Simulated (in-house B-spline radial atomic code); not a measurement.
**Ac⁴⁺: [Ne] 3s2 (3p1/2)1 (3p3/2)4 3d10 4s2 4p6 4d10 4f14 5s2 5p6 5d10 6s2 6p6 (with a hole in an inner shell)**

Method: Dirac-Hartree-Fock, average of the jj configuration, Fermi nucleus of rms radius 5.66974 fm. Calculated with an all-electron radial atomic-structure program (B-spline basis).

Z_r = [3n² - l(l+1)]/(2<r>); Z_e = n√(-2ε); the last column is Slater's effective charge. Values are occupation-weighted means over j. An effective charge above Z reflects the relativistic contraction of the inner shells.

```
shell  electrons   ε (eV)  <r> (bohr)     Z_r    Z_e  Slater
   1s          2  -107710     0.01433  104.67  88.97   88.70
   2s          2   -20163     0.05938  101.04  76.99   84.85
   2p          6   -17229     0.05488   91.10  71.17   84.85
   3s          2  -5171.1       0.154   87.65  58.49   78.10
   3p          5  -4233.5      0.1591   78.57  52.92   78.10
   3d         10  -3443.1      0.1436   73.13  47.72   68.85
   4s          2  -1375.1      0.3349   71.66  40.21   62.10
   4p          6  -1087.3      0.3562   64.57  35.76   62.10
   4d         10  -750.05      0.3714   56.55  29.70   50.85
   4f         14  -400.88      0.3694   48.73  21.71   39.45
   5s          2  -342.77      0.7086   52.92  25.10   32.35
   5p          6  -250.59      0.7877   46.34  21.46   32.35
   5d         10  -136.83      0.9312   37.05  15.86   18.85
   6s          2  -87.241       1.556   34.72  15.19   12.25
   6p          6  -60.888       1.817   29.18  12.69   12.25
```

The least bound orbital is 6p3/2 at -58.01 eV, and it is also the most diffuse (<r> = 1.874 bohr). The part-filled 3p shell lies below the filled 6p shell in orbital energy.

For the 1s electron the small component carries 11.8 % of the norm, the zero-frequency Breit interaction raises the level by 449.9 eV, self-energy by 306.5 eV, and vacuum polarisation lowers it by 72.88 eV.

Time and hardware: the run behind this took 1.5 s of wall time on one thread (processor not recorded).
